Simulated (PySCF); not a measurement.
C₂H₁₀BNO, neutral, multiplicity 1. Atoms are numbered in the order given.

```xyz
15

B     -0.1498     0.0411     0.0857
C     -0.0741     1.6456    -0.0679
H      0.9176     2.0767     0.1584
H     -0.7864     2.1114     0.6329
H     -0.3675     1.9858    -1.0775
C      0.3151    -0.5518     1.5167
H      1.3218    -0.2203     1.8263
H      0.3127    -1.6586     1.5567
H     -0.3754    -0.2082     2.3056
O     -1.3723    -0.5009    -0.4460
H     -1.6738    -1.2437     0.0810
N      1.0255    -0.5250    -1.0291
H      1.0892    -1.5430    -1.0038
H      1.9535    -0.1337    -0.8684
H      0.7113    -0.2532    -1.9613
```

Coordinates come from a PBE0-D3(BJ)/def2-SVP optimisation. The structure was generated by enumeration; whether it is a known compound was not checked. Other conformers were not sampled.

The numbers are results of PBE/def2-TZVP in PySCF, not measurements.

ESP charges are fitted to the potential on shells at 1.4 to 2.0 van der Waals radii. Atomic charges (e):

| atom | ESP fit | meta-Löwdin | Löwdin | IAO |
|---|---|---|---|---|
| B1 | 1.09 | 0.20 | -1.14 | 0.29 |
| C2 | -0.74 | -0.47 | -0.29 | -0.58 |
| H3 | 0.10 | 0.09 | 0.12 | 0.12 |
| H4 | 0.13 | 0.12 | 0.14 | 0.15 |
| H5 | 0.13 | 0.10 | 0.13 | 0.12 |
| C6 | -0.73 | -0.48 | -0.30 | -0.59 |
| H7 | 0.12 | 0.10 | 0.13 | 0.13 |
| H8 | 0.10 | 0.09 | 0.12 | 0.11 |
| H9 | 0.12 | 0.12 | 0.14 | 0.15 |
| O10 | -0.86 | -0.60 | 0.10 | -0.63 |
| H11 | 0.38 | 0.32 | 0.18 | 0.34 |
| N12 | -0.91 | -0.34 | 0.11 | -0.47 |
| H13 | 0.34 | 0.25 | 0.18 | 0.29 |
| H14 | 0.36 | 0.25 | 0.18 | 0.29 |
| H15 | 0.37 | 0.26 | 0.19 | 0.29 |

Give the Mayer and Wiberg (Löwdin basis) orders of the bonds. (The exact figures need the calculation; the answer reports its results.)


```tsv
bond	Mayer	Wiberg
B1–C2	1.00	1.24
C2–H3	0.94	0.88
C2–H4	0.96	0.87
C2–H5	0.95	0.88
B1–C6	1.02	1.24
C6–H7	0.94	0.88
C6–H8	0.95	0.88
C6–H9	0.96	0.87
B1–O10	1.32	1.76
O10–H11	0.90	0.99
B1–N12	0.52	0.94
N12–H13	0.92	0.92
N12–H14	0.92	0.92
N12–H15	0.91	0.91
```
